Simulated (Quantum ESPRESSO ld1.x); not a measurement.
All-electron atom: Rb in [Ar] 3d10 4s2 4p5.75 5s1.25 (fractional occupations, a model configuration). Method: scalar-relativistic Kohn-Sham, LDA (Slater exchange, VWN5 correlation), spin-polarised, spherical densities, point nucleus; open shells are filled with parallel spins first; computed with ld1.x of Quantum ESPRESSO 7.5.

Unscreened Slater integrals over Kohn-Sham orbitals (eV). They are taken over the spin-up orbitals.

integral     value
F0(5s,5s)   5.0714
F0(5s,4p)   6.4599
G1(5s,4p)  0.43893
F0(5s,4s)   6.5455
G0(5s,4s)  0.23957
F0(5s,3d)   6.8510
G2(5s,3d)  0.11617
F0(4p,4p)   14.369
F2(4p,4p)   7.4562
F0(4p,4s)   15.493
G1(4p,4s)   10.267
F0(4p,3d)   18.844
F2(4p,3d)   3.9345
G1(4p,3d)   1.2846
G3(4p,3d)   1.2023
F0(4s,4s)   16.946
F0(4s,3d)   21.691
G2(4s,3d)   1.8071
F0(3d,3d)   47.386
F2(3d,3d)   22.875
F4(3d,3d)   14.430

Derived for the open shells (J is the average intra-shell exchange parameter used in DFT+U). 4p: J = F2/5 = 1.491 eV.

The run behind this took 0.77 s of wall time on one thread (processor not recorded).
